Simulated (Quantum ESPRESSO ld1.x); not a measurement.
Values are calculated unless marked as measured or tabulated.
Ionisation ladder of berkelium, from Bk to Bk11+. Each ion is in the ground configuration listed by NIST, and IE = E(next ion) - E(this ion). Code: ld1.x of Quantum ESPRESSO 7.5. Model: Dirac Kohn-Sham, PBEsol, spin-unpolarised, spherical densities, point nucleus; open shells are shared between the two j in proportion to 2j + 1.

species  configuration  IE, Delta-SCF (eV)  <r> HOMO (bohr)  IE, NIST (eV)       kind  error (eV)
Bk        [Rn] 5f9 7s2               6.572             1.28          6.198       exp.      +0.374
Bk+       [Rn] 5f9 7s1              12.114             3.61           11.9  semi-emp.      +0.214
Bk2+          [Rn] 5f9              24.342             1.25           21.6  semi-emp.      +2.742
Bk3+          [Rn] 5f8              39.267             1.18           36.0  semi-emp.      +3.267
Bk4+          [Rn] 5f7              55.616             1.13             56     theory      -0.384
Bk5+          [Rn] 5f6              73.166             1.09             70     theory      +3.066
Bk6+          [Rn] 5f5              91.777             1.05             90     theory      +1.777
Bk7+          [Rn] 5f4              140.82             1.02            114     theory       +26.8
Bk8+      [Hg] 5f6 6p3              131.64             1.03            130     theory        +1.6
Bk9+      [Hg] 5f6 6p2              139.32             1.02            147     theory        -7.7
Bk10+     [Hg] 5f5 6p2              160.45            0.992            171     theory       -10.5
Bk11+     [Hg] 5f4 6p2              182.38             1.41            195     theory       -12.6

Reference values: NIST Atomic Spectra Database (exp. = measured, semi-emp. = semi-empirical, theory = theoretical value adopted there). Errors are taken from the NIST values before rounding. The ionisation energy per charge of the ion left behind rises most, in proportion, at Bk7+ ([Rn] 5f4), from 13.111 to 17.603 eV. Against the entries that are not theoretical the mean signed error is +7.4 % and the largest +12.7 %. Spin polarisation and multiplet splitting are left out, so open shells lie too high by an amount that depends on their filling. Sharing an open shell by 2j + 1 raises it above the true ground level by a part of the spin-orbit splitting, which enters the differences from NIST. Where the value falls from one ion to the next, the NIST configurations are not the lowest of this model.

Beside tabulated values, note that spin-unpolarised runs miss the spin-polarisation part of the exchange energy of open shells.

Run times: 13 timed runs behind this needed 1.2 to 2.4 s of wall time each (median 1.6 s), on one thread (processor not recorded).
